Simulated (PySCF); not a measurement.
C₄H₄N, charge -1, singlet, geometry from GFN2-xTB (a state made from the parent by changing its charge) (in this run its highest filled SCF level lies above zero, so its values depend strongly on the basis, on diffuse functions most of all), atoms displaced at random by about 0.03 Å a coordinate; TPSS/6-31G, gradient (PySCF).

The PySCF input:
```python
from pyscf import gto, scf, dft

mol = gto.M(
    atom='''
C     0.249695    1.093121    0.255830
C     1.155185    0.154253   -0.148933
N     0.501693   -1.035632   -0.360439
C    -0.846849   -0.741431   -0.106253
C    -0.983868    0.526055    0.300791
H     0.544208    2.154873    0.515617
H     2.278836    0.156096   -0.285875
H    -1.571699   -1.525302   -0.230697
H    -1.930584    1.000988    0.557092
''',
    basis='6-31g',
    charge=-1,
    spin=0,
    verbose=4,
)

mf = dft.RKS(mol)
mf.xc = 'tpss'
mf.grids.level = 1
mf.kernel()
g = mf.nuc_grad_method()
g.grid_response = False
grad = g.kernel()
```

Output, abridged:

```
PySCF version 2.14.0

[INPUT] verbose = 4
[INPUT] num. atoms = 9
[INPUT] num. electrons = 36
[INPUT] charge = -1
[INPUT] spin (= nelec alpha-beta = 2S) = 0
[INPUT] symmetry False subgroup None
[INPUT] Mole.unit = angstrom
[INPUT] Symbol           X                Y                Z      unit          X                Y                Z       unit  Magmom
[INPUT]  1 C      0.249695000000   1.093121000000   0.255830000000 AA    0.471855164673   2.065699311011   0.483448634447 Bohr   0.0
[INPUT]  2 C      1.155185000000   0.154253000000  -0.148933000000 AA    2.182983273206   0.291495923893  -0.281442580910 Bohr   0.0
[INPUT]  3 N      0.501693000000  -1.035632000000  -0.360439000000 AA    0.948062368611  -1.957060845836  -0.681130994612 Bohr   0.0
[INPUT]  4 C     -0.846849000000  -0.741431000000  -0.106253000000 AA   -1.600312678862  -1.401101530262  -0.200789069913 Bohr   0.0
[INPUT]  5 C     -0.983868000000   0.526055000000   0.300791000000 AA   -1.859241062724   0.994099876458   0.568412610734 Bohr   0.0
[INPUT]  6 H      0.544208000000   2.154873000000   0.515617000000 AA    1.028404074797   4.072119803220   0.974374915170 Bohr   0.0
[INPUT]  7 H      2.278836000000   0.156096000000  -0.285875000000 AA    4.306375922799   0.294978689140  -0.540225455860 Bohr   0.0
[INPUT]  8 H     -1.571699000000  -1.525302000000  -0.230697000000 AA   -2.970080660253  -2.882403037251  -0.435954147759 Bohr   0.0
[INPUT]  9 H     -1.930584000000   1.000988000000   0.557092000000 AA   -3.648275020467   1.891593173976   1.052751306186 Bohr   0.0

nuclear repulsion = 152.685486170566
number of shells = 33
number of NR pGTOs = 126
number of NR cGTOs = 53
basis = 6-31g
ecp = {}

******** <class 'pyscf.dft.rks.RKS'> ********
method = RKS
initial guess = minao
damping factor = 0
level_shift factor = 0
DIIS = <class 'pyscf.scf.diis.CDIIS'>
diis_start_cycle = 1
diis_space = 8
diis_damp = 0
SCF conv_tol = 1e-09
SCF conv_tol_grad = None
SCF max_cycles = 50
direct_scf = True
direct_scf_tol = 1e-13
XC library pyscf.dft.libxc version 7.1.2
    S. Lehtola, C. Steigemann, M. J. T. Oliveira, and M. A. L. Marques,  SoftwareX 7, 1–5 (2018)
XC functionals = tpss
    J. Tao, J. P. Perdew, V. N. Staroverov, and G. E. Scuseria,  Phys. Rev. Lett. 91, 146401 (2003)
    J. P. Perdew, J. Tao, V. N. Staroverov, and G. E. Scuseria,  J. Chem. Phys. 120, 6898 (2004)
    J. Tao, J. P. Perdew, V. N. Staroverov, and G. E. Scuseria,  Phys. Rev. Lett. 91, 146401 (2003)
    J. P. Perdew, J. Tao, V. N. Staroverov, and G. E. Scuseria,  J. Chem. Phys. 120, 6898 (2004)
radial grids:
    Treutler-Ahlrichs [JCP 102, 346 (1995); DOI:10.1063/1.469408] (M4) radial grids

becke partition: Becke, JCP 88, 2547 (1988); DOI:10.1063/1.454033
pruning grids: <function nwchem_prune>
grids dens level: 1
symmetrized grids: False
atomic radii adjust function: <function treutler_atomic_radii_adjust>
small_rho_cutoff = 0
Set gradient conv threshold to 3.16228e-05
Initial guess from minao.
tot grids = 35728
init E= -210.229272067162
  HOMO = -0.261232314838259  LUMO = -0.0416020339091876  gap/eV = 5.97644
cycle= 1 E= -209.411369307199  delta_E= 0.818  |g|= 0.61  |ddm|= 3.23
  HOMO = 0.174355411247823  LUMO = 0.329797992483137  gap/eV = 4.22981
cycle= 2 E= -209.304023244217  delta_E= 0.107  |g|= 0.885  |ddm|= 2.68
  HOMO = 0.0583180220364437  LUMO = 0.274359418382807  gap/eV = 5.87879
cycle= 3 E= -209.520914129105  delta_E= -0.217  |g|= 0.189  |ddm|= 1.82
  HOMO = 0.0489865850019915  LUMO = 0.27615080320913  gap/eV = 6.18145
cycle= 4 E= -209.528857048383  delta_E= -0.00794  |g|= 0.058  |ddm|= 0.27
  HOMO = 0.0491223964882765  LUMO = 0.272966908326587  gap/eV = 6.09112
cycle= 5 E= -209.529601338304  delta_E= -0.000744  |g|= 0.0216  |ddm|= 0.0962
  HOMO = 0.0499391314362154  LUMO = 0.274245088677492  gap/eV = 6.10368
cycle= 6 E= -209.529731161342  delta_E= -0.00013  |g|= 0.003  |ddm|= 0.0299
  HOMO = 0.0498180433860562  LUMO = 0.274063011363214  gap/eV = 6.10202
cycle= 7 E= -209.529733599323  delta_E= -2.44e-06  |g|= 0.00121  |ddm|= 0.00609
  HOMO = 0.0498047561189277  LUMO = 0.274057974860174  gap/eV = 6.10224
cycle= 8 E= -209.529734014724  delta_E= -4.15e-07  |g|= 0.000167  |ddm|= 0.00175
  HOMO = 0.0498008566734285  LUMO = 0.274059860727694  gap/eV = 6.10240
cycle= 9 E= -209.529734024511  delta_E= -9.79e-09  |g|= 2.22e-05  |ddm|= 0.000395
  HOMO = 0.0497989502508704  LUMO = 0.274058264800817  gap/eV = 6.10241
cycle= 10 E= -209.529734024636  delta_E= -1.26e-10  |g|= 1.33e-05  |ddm|= 4.85e-05
  HOMO = 0.0498001365819172  LUMO = 0.274057949456276  gap/eV = 6.10237
Extra cycle  E= -209.529734024551  delta_E= 8.57e-11  |g|= 2.24e-05  |ddm|= 3.93e-05
converged SCF energy = -209.529734024551

******** <class 'pyscf.grad.rks.Gradients'> for <class 'pyscf.dft.rks.RKS'> ********
unit = Eh/Bohr
grid_response = False
--------------- RKS gradients ---------------
         x                y                z
0 C    -0.0526889693    -0.0997160068    -0.0213450308
1 C    -0.0447616114     0.0340142684     0.0113984544
2 N     0.0068042258     0.0247375399     0.0124527492
3 C    -0.0247638704     0.0686129904     0.0180134729
4 C     0.0717638558    -0.0397201251    -0.0178927692
5 H     0.0111203393     0.0182517111     0.0036559538
6 H     0.0246608947    -0.0080019134    -0.0046014001
7 H     0.0085531968     0.0056785464    -0.0004359272
8 H    -0.0006833941    -0.0042451017    -0.0013734875
----------------------------------------------
```
